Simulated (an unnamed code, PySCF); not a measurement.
Isomers of CH5AlS, B3LYP-D3(BJ)/def2-TZVP minima; one conformer of each, the lowest of an xTB search, which can miss the lowest at this level.

A: [CH3][AlH][SH]

B: C[S][AlH2]

The values were computed with the unnamed code (Gaussian basis) for Hartree–Fock, density functionals and correlated methods; PySCF for the dispersion terms. Values without a source in brackets are computed.

**Question.** Order them by electronic energy (lowest first) at the level revPBE-D3(BJ)/def2-TZVPP.

**Answer.** A (0.00 kcal/mol), B (14.64 kcal/mol)

The unnamed code is an electronic-structure program.
